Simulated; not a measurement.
Cost against result

Saddle point of C7H17B, closed shell (C₃H₉B ([CH3][B]([CH3])[CH3]) + C₄H₈ (C=C(C)C) → C₇H₁₇B ([CH3][B]([CH3])[CH2][C]([CH3])([CH3])[CH3]); bonds formed: B1–C5, C2–C6; bonds broken: B1–C2), PBE0-D4/def2-TZVP structure:

```
25
angstrom
B 0.2217 -0.5336 -0.7905
C 1.3130 0.0432 0.6181
C 0.8105 0.2166 -2.0781
C 0.4649 -2.1122 -0.6584
C -1.3364 -0.1342 -0.4964
C -0.6765 0.5129 0.6121
C -0.6003 2.0123 0.5462
C -0.9418 -0.0430 1.9810
H 2.1456 -0.1186 -0.0685
H 1.4828 1.0264 1.0516
H 1.3576 -0.7147 1.3954
H 0.2630 -0.0993 -2.9725
H 1.8673 -0.0261 -2.2426
H 0.7408 1.3089 -2.0402
H 0.0697 -2.5450 0.2670
H 1.5281 -2.3733 -0.7098
H -0.0389 -2.6245 -1.4852
H -1.9701 -0.9792 -0.2463
H -1.7625 0.5276 -1.2438
H -0.2259 2.3524 -0.4188
H -1.6179 2.3981 0.6619
H 0.0177 2.4376 1.3391
H -1.9558 0.2594 2.2626
H -0.2493 0.3409 2.7322
H -0.9076 -1.1327 1.9839
```

Barriers are electronic and count from the start structure reached by relaxing down the imaginary mode.

Computed with an electronic-structure code (basis: as named in each row); correlated methods freeze the cores. B3LYP uses VWN-RPA correlation. Extrapolation: Hartree–Fock as exp(−7.88 √X), correlation as X^−2.97.

Times are rough, for one single point on 4 threads of a shared host (AMD EPYC 7R13), with one NVIDIA H100 (or a share of it) where marked.

The estimate by CCSD(T) at an estimated basis limit (MP2 extrapolated from triple and quadruple zeta, plus CCSD(T) − MP2 in triple zeta) is 1.208 eV.

| method | basis | time (s) | barrier (eV) | method less estimate |
| --- | --- | --- | --- | --- |
| HF | STO-3G | under 1 | 1.759 | 0.551 |
| PBE-D4 | STO-3G | under 1 | 0.609 | -0.599 |
| SPW92 | def2-SVP | 1 | 0.377 | -0.832 |
| B3LYP-D4 | 6-31G | 2 | 1.534 | 0.326 |
| PBE-D4 | def2-SVP | 2 | 0.895 | -0.313 |
| r2SCAN-D4 | def2-TZVPP | 3 (H100) | 1.114 | -0.095 |
| PBE0-D4 | def2-SVP | 3 | 0.973 | -0.235 |
| PBE-D4 | def2-TZVPP | 3 (H100) | 1.000 | -0.209 |
| r2SCAN0-D4 | def2-TZVPP | 5 (H100) | 1.141 | -0.067 |
| BLYP-D4 | def2-TZVPP | 5 (H100) | 1.405 | 0.197 |
| CCSD(T) | def2-SVP | 6 (H100) | 1.194 | -0.014 |
| B97M-V | def2-TZVPP | 6 (H100) | 1.269 | 0.061 |
| PBE0-D4 | def2-TZVPP | 6 (H100) | 1.059 | -0.149 |
| BHLYP-D4 | def2-TZVPP | 6 (H100) | 1.571 | 0.363 |
| CAM-B3LYP-D4 | def2-TZVPP | 6 (H100) | 1.431 | 0.223 |
| RPA on PBE | def2-TZVPP | 6 (H100) | 1.155 | -0.053 |
| SPW92 | def2-TZVPP | 6 (H100) | 0.515 | -0.693 |
| B3LYP-D4 | def2-TZVPP | 6 (H100) | 1.447 | 0.239 |
| B2PLYP | def2-TZVPP | 6 (H100) | 1.393 | 0.184 |
| PBE-QIDH | def2-TZVPP | 7 (H100) | 1.026 | -0.183 |
| wB97X-V | def2-TZVPP | 8 (H100) | 1.224 | 0.016 |
| wB97M-V | def2-TZVPP | 8 (H100) | 1.194 | -0.015 |
| wB97M-V | def2-SVP | 10 | 1.095 | -0.113 |
| MP2 | def2-QZVPP | 11 (H100) | 0.994 | -0.214 |
| CCSD(T) | def2-TZVPP | 50 (H100) | 1.189 | -0.019 |

All methods are single points on the PBE0-D4 structures.

T1 diagnostic: at most 0.012.

Labels in which every atom is bracketed show which atoms are joined, not bond orders.
